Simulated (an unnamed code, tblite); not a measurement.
Removing and adding an electron: GaCl2Me (CH₃Cl₂Ga). The state is a singlet with charge 0. Geometry: r2SCAN-D4/def2-SVP. The unnamed code, gas phase; energy differences of separate SCF runs; the oxidised species was run as a doublet alone; the reduced species was run as a doublet alone.

Cartesian coordinates in Å:
```
Ga 0.405 0.584 0.605
Cl 0.545 2.700 0.266
Cl 1.240 -0.052 2.478
C -0.419 -0.636 -0.659
H -1.506 -0.646 -0.482
H -0.028 -1.654 -0.520
H -0.236 -0.296 -1.688
```

The xTB rows come from tblite. HOMO above LUMO, or a gap near zero within one spin, warns that the state may not be the lowest or that an electron is smeared out.

```csv
level,−HOMO (eV),vertical IE (eV),−LUMO (eV),vertical EA (eV),HOMO–LUMO gap (eV),IE − EA (eV),remarks
GFN1-xTB,12.10,14.66,6.16,3.53,5.94,11.13,–
GFN2-xTB,11.76,14.50,7.32,4.63,4.43,9.86,–
PBE-D4/def2-TZVP,7.47,10.34,2.00,–,5.46,–,gap within one spin near zero (+1 doublet)
PBE-D4/def2-TZVPD,7.52,–,2.07,-0.02,5.45,–,HOMO above zero (-1 doublet)
r2SCAN-D4/def2-TZVP,7.80,10.56,1.77,–,6.04,–,–
r2SCAN-D4/def2-TZVPD,7.83,–,1.81,-0.18,6.02,–,HOMO above zero (-1 doublet)
PBE0-D4/def2-TZVP,8.80,10.79,1.21,–,7.58,–,–
PBE0-D4/def2-TZVPD,8.83,–,1.26,-0.17,7.57,–,HOMO above zero (-1 doublet)
```

   A HOMO above zero means that the electron is unbound at that level or that self-interaction error raises the level; the energy of removing that electron tells which. Raw xTB energy differences between charge states are shifted by several eV; the methods need an empirical correction for them. A negative affinity means that the extra electron isn't bound; its size then hangs on the basis.

Timing (inputs of 7 atoms), on Arm Neoverse V2: r2SCAN-D4/def2-TZVPD single point in the unnamed code (2 runs), 5 to 21 s each on 4 threads. The hosts were shared, so the times are rough. The unnamed code was a development build.
